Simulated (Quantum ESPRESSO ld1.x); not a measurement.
Values are calculated unless marked as measured or tabulated.
Ce10+, configuration [Kr] 4d10 5s2. Level of theory: Dirac Kohn-Sham, relativistic LDA (MacDonald-Vosko exchange, VWN5 correlation), spin-unpolarised, spherical densities, point nucleus (ld1.x of Quantum ESPRESSO 7.5).

Normalised radial functions P(r) = r R(r) (large component), r in bohr:

```
   r/bohr * 4d3/2, o 5s1/2 (the largest magnitude, 1.31, reaches the edge; | marks zero, & curves that meet)
 0.001479                             *o
 0.002224                             * o
 0.003318                             * o
 0.004989                             *  o
 0.007443                             *  o
   0.0111                             *   o
   0.0167                             *  o
  0.02491                             |&
  0.03746                           o | *
  0.05589                        o    |   *
  0.08404                        o    |        *
   0.1254                             |o            *
    0.187                             |       o      *
   0.2813                             |   &
   0.4196             *     o         |
    0.631  *                  o       |
   0.9413          *                  |             o
    1.416                       *     |                    o
    2.112                            *|       o
     3.15                             *o
```

4d3/2: eigenvalue -259.67 eV, 1 radial node at r = 0.305 bohr, <r> = 0.719 bohr, 90 % of the charge inside 1.07 bohr. 5s1/2: eigenvalue -168.58 eV, 4 radial nodes at r = 0.0304, 0.120, 0.315, 0.741 bohr, <r> = 1.33 bohr, 90 % of the charge inside 1.87 bohr.

Timing: the calculation behind this took 0.62 s on one thread (processor not recorded).
